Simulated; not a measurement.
Q: The mean radii <r> (bohr) of the occupied orbitals of an atom or ion are listed with their occupations. All-electron calculation, Dirac Kohn-Sham, BLYP, spin-unpolarised, spherical densities, finite nucleus; Fermi nuclear charge, rms radius of each element as measured or else 0.836 A^(1/3) + 0.57 fm. Program: a radial shooting solver on a logarithmic mesh with Libxc functionals.

orbital  occ.      <r>
1s1/2       2  0.01554
2s1/2       2  0.06468
2p1/2       2  0.05291
2p3/2       4  0.06208
3s1/2       2   0.1681
3p1/2       2   0.1587
3p3/2       4   0.1754
3d3/2       4   0.1521
3d5/2       6   0.1571
4s1/2       2   0.3700
4p1/2       2   0.3704
4p3/2       4   0.4053
4d3/2       4   0.4079
4d5/2       6   0.4189
4f5/2       6   0.4259
5s1/2       2   0.8079
4f7/2       8   0.4319
5p1/2       2   0.8558
5p3/2       4   0.9414
5d3/2       4    1.131
5d5/2       5    1.167
6s1/2       2    1.939
6p1/2       2    2.258
6p3/2       1    2.523
7p1/2       1    5.879

Name the element and its charge. Open shells, if any, fill j = l - 1/2 first.

A: Z = 84, polonium, charge +1: Po+ in [Xe] 4f14 5d9 6s2 6p3 7p1. The 1s radius gives Z: for a bare nucleus <r> = (2 gamma + 1)/(2Z) with gamma = sqrt(1 - (Z/c)^2), 0.01536 bohr for Z = 84, and screening makes it slightly larger (0.01554 here). The occupations add up to 83, and the charge is Z minus that.

Run time: the calculation behind this took 0.26 s of wall time on one thread (processor not recorded).
